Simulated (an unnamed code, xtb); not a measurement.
**Redistribution: CH2BrCl + C2H5F → CH3Br + C2H4ClF**

Species: CH2BrCl (bromochloromethane) `ClCBr`, singlet; C2H5F `CCF`, singlet; CH3Br (bromomethane) `CBr`, singlet; C2H4ClF `FCCCl`, singlet. The partners trade Cl for H; both sit on C, so the bond types are kept.

Shapes, held fixed at every level: PBE0-D4/def2-TZVP. Flexible molecules stand in one conformer, not always the lowest. Programs: unnamed code, xtb 6.7.1. The zero-point and thermal change to 298 K, harmonic and unscaled (PBE0-D4/def2-TZVP), is +0.3 kJ/mol.

```csv
level,kind,ΔH(298 K) (kJ/mol),less CCSD(T)/def2-TZVPP,core time (sum over the molecules)
GFN1-xTB,semi-empirical,+6.7,+16.3,–
HF/def2-TZVPP,Hartree–Fock,-16.0,-6.4,–
B3LYP/6-31G* (Cartesian functions),global hybrid,-13.0,-3.4,20 s
B3LYP-D4/def2-TZVPP,global hybrid,-7.5,+2.1,18 s
PBE0-D4/def2-TZVPP,global hybrid,-8.1,+1.5,14 s
wB97X-V/def2-TZVPP,range-separated hybrid,-9.9,-0.3,37 s
B2PLYP/def2-TZVPP,double hybrid,-8.0,+1.6,23 s
CCSD/def2-TZVPP,coupled cluster or CI,-10.6,-1.0,–
CCSD(T)/def2-TZVPP,coupled cluster or CI,-9.6,0.0,89 s
```

The highest level, CCSD(T)/def2-TZVPP, gives ΔH(298 K) = -9.6 kJ/mol; the levels span -16.0 to +6.7. They disagree on the sign: 1 of 9 are positive. The column of differences is taken from that level and isn't an error. No measured value is set beside it here. Relativity is left out for Br. Outer-core shells of Br are correlated in most correlated rows, in sets that cover them unevenly. Core time is wall time times threads, on shared x86 and Arm servers, and rough.

Cost: 49 timed runs behind this, on 1 to 4 threads of various AMD EPYC, Arm Neoverse and Intel Xeon processors (where recorded). For example: PBE0-D4/def2-TZVP vibrational analysis in the unnamed code (4 runs, 5 to 8 atoms), 15 to 30 s each on 2 to 4 threads. Some hosts were shared with other jobs. The unnamed code was a development build.
